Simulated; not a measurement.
Reactions of `[AlH2][BH][Al]([Cl])[Br]`.

Calculated with an electronic-structure code (gas phase, PBE0-D4/def2-TZVP geometries, no zero-point term in ΔE). CCSD(T)/CBS adds triple-zeta CCSD(T) − MP2 to the extrapolated MP2 energy (def2 sets, frozen cores). This one scheme is used for every species. Functionals use def2-TZVPP. B3LYP here is the variant with VWN-RPA as its local correlation; programs differ in this. For Br, Ge outer-core shells are correlated without core-valence functions, which leaves a few kJ/mol of doubt a bond. Scalar relativity is left out up to krypton. One conformer a species, not always the lowest.

```json
{"reaction": "`[AlH2][BH][Al]([Cl])[Br]` + `OCO[SiH3]` → `[SiH3][O][Al]([Cl])[Br]` + `OC[BH][AlH2]`", "CCSD(T)/def2-SVP (kJ/mol)": "-188", "B3LYP-D4 (kJ/mol)": "-203", "ωB97X-V (kJ/mol)": "-199", "PBE0-D4 (kJ/mol)": "-191"}
{"reaction": "`[AlH2][BH][Al]([Cl])[Br]` + CH₄ → `[CH3][Al]([Cl])[Br]` + `[BH2][AlH2]`", "CCSD(T)/def2-SVP (kJ/mol)": "10", "B3LYP-D4 (kJ/mol)": "5", "ωB97X-V (kJ/mol)": "1", "PBE0-D4 (kJ/mol)": "10"}
{"reaction": "`[AlH2][BH][Al]([Cl])[Br]` + `CCCF` → `[F][Al]([Cl])[Br]` + `CCC[BH][AlH2]`", "CCSD(T)/def2-SVP (kJ/mol)": "-237", "B3LYP-D4 (kJ/mol)": "-240", "ωB97X-V (kJ/mol)": "-237", "PBE0-D4 (kJ/mol)": "-233"}
{"reaction": "`[AlH2][BH][Al]([Cl])[Br]` + `[F][GeH3]` → `[AlH2][BH][GeH3]` + `[F][Al]([Cl])[Br]`", "CCSD(T)/def2-SVP (kJ/mol)": "-114", "B3LYP-D4 (kJ/mol)": "-115", "ωB97X-V (kJ/mol)": "-112", "PBE0-D4 (kJ/mol)": "-113"}
{"reaction": "`[AlH2][BH][Al]([Cl])[Br]` + `CF` → `C[BH][AlH2]` + `[F][Al]([Cl])[Br]`", "CCSD(T)/def2-SVP (kJ/mol)": "-259", "B3LYP-D4 (kJ/mol)": "-259", "ωB97X-V (kJ/mol)": "-259", "PBE0-D4 (kJ/mol)": "-253"}
{"reaction": "`[AlH2][BH][Al]([Cl])[Br]` + `CCO` → `O[BH][AlH2]` + `C[CH2][Al]([Cl])[Br]`", "CCSD(T)/def2-SVP (kJ/mol)": "-214", "B3LYP-D4 (kJ/mol)": "-209", "ωB97X-V (kJ/mol)": "-205", "PBE0-D4 (kJ/mol)": "-202"}
```

**Question.** Give the CCSD(T)/CBS values in the same order. (An estimate is asked.)

**Answer.** Computed: -206, 3, -249, -126, -268, -209 kJ/mol.

Largest T1 diagnostic: 0.014, for `O[BH][AlH2]`.

Wall-clock times of runs on species here (4 to 15 atoms): CCSD(T)/def2-SVP single point (17 runs), 0.2 to 15 s each; PBE0-D4/def2-TZVPP single point (17 runs), 0.25 to 8 s each; B3LYP-D4/def2-TZVPP single point (17 runs), 0.4 to 12 s each; PBE0-D4/def2-TZVP relaxation (17 runs), 0.85 s to 1.7 min each; CCSD(T)/def2-TZVPP single point (17 runs), 0.55 s to 14 min each; PBE0-D4/def2-TZVP vibrational analysis (17 runs), 1.7 s to 5.9 min each. They ran on 2 to 4 threads of various AMD EPYC, Arm Neoverse and Intel Xeon processors (where recorded). Some hosts were shared, and the program was a development build.
